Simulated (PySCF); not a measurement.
1-chloro-3-methylbuta-1,2-diene (C5H7Cl), SMILES CC(C)=C=CCl. Heavy atoms are numbered as in [CH3:1][C:2]([CH3:3])=[C:4]=[CH:5][Cl:6]. Hydrogens are named by the atom that carries them.

Geometry: r2SCAN-D4/def2-SVP.

Method: PBE/def2-TZVP (PySCF).

ESP charges are fitted to the potential on shells at 1.4 to 2.0 van der Waals radii. Atomic charges (e), one atom of each kind:

| atom | Mulliken | ESP fit | IAO | meta-Löwdin | Löwdin |
|---|---|---|---|---|---|
| C1 (CH3) | -0.34 | -0.74 | -0.43 | -0.34 | -0.26 |
| C2 | 0.01 | 0.52 | 0.02 | 0.03 | -0.21 |
| C4 | 0.03 | -0.15 | -0.03 | -0.04 | -0.08 |
| C5 (CH) | -0.16 | -0.23 | -0.22 | -0.17 | -0.47 |
| Cl6 | -0.10 | -0.07 | -0.04 | -0.06 | 0.32 |
| H on C1 | 0.12 | 0.20 | 0.16 | 0.13 | 0.14 |
| H on C5 | 0.15 | 0.20 | 0.18 | 0.15 | 0.14 |

Computed Mayer and Wiberg (Löwdin basis) orders of the bonds:
```csv
bond,Mayer,Wiberg
C1–C2,0.99,1.22
C2–C3,0.99,1.22
C2–C4,1.86,1.87
C4–C5,1.91,2.12
C5–Cl6,1.14,1.67
```
